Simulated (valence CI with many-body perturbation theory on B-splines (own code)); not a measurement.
## Cn62+: calculated level list

Level of theory: valence CI with perturbative core correlation (CI+MBPT): four valence electrons over a frozen Dirac-Fock core [Kr] 4d10, a basis of 8 s, 8 p, 9 d, 9 f, 6 g, 3 h, 2 i functions for each j, with the one-electron correlation potential Σ1 (screened to all orders), the two-electron term Σ2, the three-electron term Σ3, Breit, model QED; selected single and double excitations, second order for the rest, scaled by the run's own slope (own B-spline code, finite nucleus).

The last digits are not significant, and no measured levels were compared; by estimate large intervals hold to a few tenths of a per cent, small ones and those within an open d or f shell to about a per cent. Only levels of the ground parity were solved; by the run's estimate the other parity begins above the list, which can be wrong where configurations are misplaced. The start configuration was taken from a lighter ion of the sequence.

Levels 46 to 62 of 62, with energies above the lowest level, (4f5/2^4) J=4. "Leading %" is the weight of the configuration and term that name the level; weights of strongly mixed levels are sums over their largest components and can fall short. In the jj column 3d3/2^4 stands for four electrons in 3d with j = 3/2. Lifetimes count E1, E2, E3, M1 and M2 decay at the calculated energies, and are blank where another channel may lead or the interval is too uncertain; long ones can be off by a factor of two.

| No. | Configuration | Term | J | E (cm⁻¹) | Leading % | Leading jj | g | Lifetime |
| --- | --- | --- | --- | --- | --- | --- | --- | --- |
| 46 | 4f4 | 5D | 2 | 834970 | 55 | 4f5/2^2 4f7/2^2 (97 %) | 1.282 | 812 ns |
| 47 | 4f4 | 3H | 5 | 839730 | 32 | 4f5/2^2 4f7/2^2 (93 %) | 1.104 | 1.77 μs |
| 48 | 4f4 | 3G | 4 | 842060 | 51 | 4f5/2^2 4f7/2^2 (98 %) | 0.981 | 2.11 μs |
| 49 | 4f4 | 3F | 3 | 842250 | 46 | 4f5/2^2 4f7/2^2 (96 %) | 1.075 | 1.40 μs |
| 50 | 4f4 | 1L | 8 | 848740 | 54 | 4f5/2^2 4f7/2^2 (99 %) | 1.040 |  |
| 51 | 4f4 | 3G | 3 | 849120 | 34 | 4f5/2^2 4f7/2^2 (96 %) | 1.043 |  |
| 52 | 4f4 | 5D | 0 | 863250 | 58 | 4f5/2^2 4f7/2^2 (97 %) |  | 534 ns |
| 53 | 4f4 | 3K | 7 | 864410 | 53 | 4f5/2^2 4f7/2^2 (99 %) | 1.061 |  |
| 54 | 4f4 | 3H | 5 | 892830 | 41 | 4f5/2^2 4f7/2^2 (95 %) | 0.995 |  |
| 55 | 4f4 | 1I | 6 | 898620 | 50 | 4f5/2^2 4f7/2^2 (97 %) | 1.022 |  |
| 56 | 4f4 | 3G | 3 | 900210 | 42 | 4f5/2^2 4f7/2^2 (97 %) | 1.003 | 1.18 μs |
| 57 | 4f4 | 3G | 4 | 909500 | 30 | 4f5/2^2 4f7/2^2 (96 %) | 1.034 |  |
| 58 | 4f4 | 3P | 2 | 911750 | 33 | 4f5/2^2 4f7/2^2 (95 %) | 1.094 |  |
| 59 | 4f4 | 3P | 1 | 930660 | 45 | 4f5/2^2 4f7/2^2 (96 %) | 1.070 | 1.05 μs |
| 60 | 4f4 | 3H | 4 | 969850 | 46 | 4f5/2^2 4f7/2^2 (92 %) | 0.960 | 1.12 μs |
| 61 | 4f4 | 3F | 2 | 984840 | 54 | 4f5/2^2 4f7/2^2 (93 %) | 0.985 | 825 ns |
| 62 | 4f4 | 3H | 6 | 1000100 | 67 | 4f5/2^2 4f7/2^2 (94 %) | 1.127 |  |

Where two levels of one J and parity lie close, their mixing, g and order are uncertain.

Timing: the calculation behind this needed 3.3 min of wall time on one thread of Intel Xeon at 2.3 GHz. The host was shared, so the time is rough.
